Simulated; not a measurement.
Db, 105 electrons, occupied as [Rn] 5f14 6d3 7s2. Calculated with a radial shooting solver on a logarithmic mesh with Libxc functionals: scalar-relativistic Kohn-Sham, LDA (Slater exchange, Perdew-Wang correlation), spin-polarised, spherical densities, finite nucleus; open shells are filled with parallel spins first (spin-orbit coupling, left out, can overturn this in heavy ions); Fermi nuclear charge, rms radius 5.96 fm (estimated from 0.836 A^(1/3) + 0.57 fm); hard spherical wall at 10 bohr.

Unscreened Slater integrals over Kohn-Sham orbitals (cm^-1). They are taken over the spin-up orbitals. Empty in this configuration: 7p.

integral,value
"F0(6d,6d)",80194
"F2(6d,6d)",40581
"F4(6d,6d)",26344
"F0(6d,7s)",70140
"G2(6d,7s)",28581
"F0(6d,5f)",104190
"F2(6d,5f)",27502
"F4(6d,5f)",13281
"G1(6d,5f)",11619
"G3(6d,5f)",9253.8
"G5(6d,5f)",7122.7
"F0(6d,6p)",98149
"F2(6d,6p)",43050
"G1(6d,6p)",45296
"G3(6d,6p)",28089
"F0(6d,7p)",52125
"F2(6d,7p)",19402
"G1(6d,7p)",14218
"G3(6d,7p)",9847.6
"F0(7s,7s)",64494
"F0(7s,5f)",82648
"G3(7s,5f)",3557.7
"F0(7s,6p)",79411
"G1(7s,6p)",8492.4
"F0(7s,7p)",50320
"G1(7s,7p)",25207
"F0(5f,5f)",220960
"F2(5f,5f)",110440
"F4(5f,5f)",72628
"F6(5f,5f)",53559
"F0(5f,6p)",162080
"F2(5f,6p)",67115
"G2(5f,6p)",38290
"G4(5f,6p)",29052
"F0(5f,7p)",56563
"F2(5f,7p)",6511.3
"G2(5f,7p)",1518.8
"G4(5f,7p)",1341.6
"F0(6p,6p)",139360
"F2(6p,6p)",76031
"F0(6p,7p)",55296
"F2(6p,7p)",10839
"G0(6p,7p)",1712.1
"G2(6p,7p)",2328.1
"F0(7p,7p)",43710
"F2(7p,7p)",23978

Derived for the open shells (J is the average intra-shell exchange parameter used in DFT+U). 6d: Racah B = F2/49 - 5 F4/441 = 529.5 cm^-1, C = 35 F4/441 = 2091 cm^-1, C/B = 3.95, F4/F2 = 0.649, J = (F2 + F4)/14 = 4780 cm^-1.

Cost: the run behind this took 0.48 s of wall time on one thread (processor not recorded).
